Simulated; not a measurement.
Values are calculated unless marked as measured or tabulated.
Np33+, configuration [Kr] 4d10 4f14.

Code: a radial shooting solver on a logarithmic mesh with Libxc functionals. Model: Dirac Kohn-Sham, BLYP, spin-unpolarised, spherical densities, finite nucleus; Fermi nuclear charge, rms radius 5.7436 fm.

Energy parts (eV):
part                       energy
total                  -771309.82
kinetic                 950772.40
electron-nucleus      -1933125.31
Hartree                 223312.35
exchange-correlation    -12269.25

Orbitals (lengths in bohr, moments of r in powers of bohr; <r^-3> diverges for s and p1/2; r(max) is where P^2 peaks):
orbital,occ.,eigenvalue (eV),<r^2>,r(max),<r>,<r^-3>
1s1/2,2,-119780.5,0.0002542,0.007972,0.01344,-
2s1/2,2,-23284.99,0.003733,0.04776,0.05559,-
2p1/2,2,-22526.84,0.002562,0.03395,0.04491,-
2p3/2,4,-18482.41,0.003723,0.04301,0.05527,36810
3s1/2,2,-6625.968,0.02408,0.1347,0.1446,-
3p1/2,2,-6275.848,0.02158,0.1245,0.1356,-
3p3/2,4,-5337.720,0.02763,0.1425,0.1542,9212
3d3/2,4,-4777.338,0.02067,0.1094,0.1327,1644
3d5/2,6,-4587.451,0.02228,0.1141,0.1382,1257
4s1/2,2,-2395.085,0.1095,0.2984,0.3114,-
4p1/2,2,-2235.076,0.1086,0.2939,0.3088,-
4p3/2,4,-1982.533,0.1338,0.3277,0.3435,2524
4d3/2,4,-1725.754,0.1308,0.3144,0.3374,427.9
4d5/2,6,-1678.421,0.1384,0.3239,0.3474,319.6
4f5/2,6,-1341.678,0.1252,0.2722,0.3292,81.58
4f7/2,8,-1328.715,0.1285,0.2762,0.3338,76.45

The highest occupied level is 4f7/2 at -1328.7 eV. The electron density at the nucleus is 6.74e+06 e/bohr^3. For comparison, the ionisation energy in NIST's Atomic Spectra Database is 1280 eV (theoretical). In exact Kohn-Sham theory the highest level is minus the ionisation energy; the functional's error, spin-orbit coupling or QED terms that a run lacks, the filling of open shells and the uncertainty of a tabulated value can all part the two. Summed over all electrons, <r^2> = 4.550 bohr^2, which gives a Langevin (diamagnetic) susceptibility term of -3.6 x 10^-6 cm^3/mol. The density falls to 0.001 e/bohr^3 at r = 1.10 bohr.

The calculation behind this took 0.12 s of wall time on one thread (processor not recorded).
